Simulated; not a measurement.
Polarisability of the boron ion B3+, [He], at imaginary frequency. All-electron calculation, non-relativistic Kohn-Sham, exchange-only LDA, spin-polarised, spherical densities, point nucleus. Program: a radial shooting solver on a logarithmic mesh with Libxc functionals. Response by self-consistent Sternheimer equations with the Hartree and adiabatic exchange-only LDA kernel.

| w (hartree) | alpha1(iw) (bohr^3) | alpha2(iw) (bohr^5) |
|---|---|---|
| 0.00266 | 0.02108 | 0.003954 |
| 0.0143 | 0.02108 | 0.003954 |
| 0.0360 | 0.02108 | 0.003954 |
| 0.0697 | 0.02108 | 0.003954 |
| 0.118 | 0.02107 | 0.003954 |
| 0.186 | 0.02107 | 0.003953 |
| 0.280 | 0.02105 | 0.003951 |
| 0.413 | 0.02103 | 0.003948 |
| 0.605 | 0.02096 | 0.003941 |
| 0.892 | 0.02083 | 0.003925 |
| 1.35 | 0.02052 | 0.003888 |
| 2.12 | 0.01976 | 0.003794 |
| 3.59 | 0.01773 | 0.003532 |
| 6.94 | 0.01257 | 0.002765 |
| 17.5 | 0.004356 | 0.001146 |

Static values: alpha1 = 0.02108 bohr^3 (0.003124 angstrom^3; uncoupled 0.02204), alpha2 = 0.003954 bohr^5, alpha3 = 0.001871 bohr^7. C6 = 0.002867, C8 = 0.003010, triple-dipole C9 = 0.00004450 atomic units. One-pole (London) frequency 4 C6 / (3 alpha1^2) = 8.602 hartree, against 8.334 for minus the highest occupied eigenvalue. The dipole shielding factor is 0.400, as the force sum rule N/Z = 0.400 demands.

Timing: the run behind this needed 0.18 s on one thread (processor not recorded).
